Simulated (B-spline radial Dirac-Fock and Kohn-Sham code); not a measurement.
Magnetic form factor of the 3d shell of Rf⁷⁹⁺

System: rutherfordium as Rf⁷⁹⁺, [Ar] 3d7 (predicted ground configuration).

Input file task.json (cfg lists n, l and occupation; rrms is the nuclear radius in fm):

```json
{"items": [{
  "Z": 104,
  "q": 79,
  "cfg": [[1, 0, 2], [2, 0, 2], [2, 1, 6], [3, 0, 2], [3, 1, 6], [3, 2, 7]],
  "A": 267,
  "rrms": 5.9532,
  "do": ["scatter"],
  "s": [0.0, 0.05, 0.1, 0.15, 0.2, 0.25, 0.3, 0.35, 0.4, 0.45, 0.5, 0.6, 0.7, 0.8, 0.9, 1.0, 1.1, 1.2, 1.4, 1.6, 1.8, 2.0, 2.5, 3.0, 3.5, 4.0, 5.0, 6.0],
  "pz": [0, 0.1, 0.14, 0.21, 0.3, 0.44, 0.64, 0.93, 1.3, 2.0, 2.8, 4.1, 5.9, 8.6, 13.0, 18.0, 26.0, 38.0, 55.0, 80.0, 120.0],
  "hv_scatter": [1000, 8047.8, 10000, 17479.3, 20000, 50000, 500000, 1000000]
}]}
```

Run with: `python xray_run.py task.json out`

Model: relativistic Hartree-Fock (Dirac-Fock) wave functions, averaged over the configuration. Program: a B-spline atomic structure program. ⟨j_K⟩ is the integral of the 3d radial density with the spherical Bessel function j_K(4πsr), s = sin θ/λ.

```
s (Å⁻¹)    ⟨j0⟩    ⟨j2⟩    ⟨j4⟩
      0  1.0000  0.0000  0.0000
   0.05  0.9997  0.0001  0.0000
    0.1  0.9989  0.0004  0.0000
   0.15  0.9976  0.0010  0.0000
    0.2  0.9957  0.0017  0.0000
   0.25  0.9932  0.0027  0.0000
    0.3  0.9903  0.0039  0.0000
   0.35  0.9868  0.0053  0.0000
    0.4  0.9828  0.0069  0.0000
   0.45  0.9782  0.0087  0.0000
    0.5  0.9732  0.0107  0.0000
    0.6  0.9616  0.0152  0.0001
    0.7  0.9482  0.0205  0.0002
    0.8  0.9328  0.0265  0.0003
    0.9  0.9158  0.0331  0.0005
      1  0.8971  0.0402  0.0007
    1.1  0.8768  0.0479  0.0010
    1.2  0.8552  0.0560  0.0014
    1.4  0.8082  0.0732  0.0025
    1.6  0.7572  0.0914  0.0041
```

Radial moments of the shell: ⟨r²⟩ = 0.01474, ⟨r⁴⟩ = 0.0003655, ⟨r⁶⟩ = 1.368e-05 in powers of bohr.

Values without a named source are computed, but for edge energies of neutral atoms, which are taken from tables.
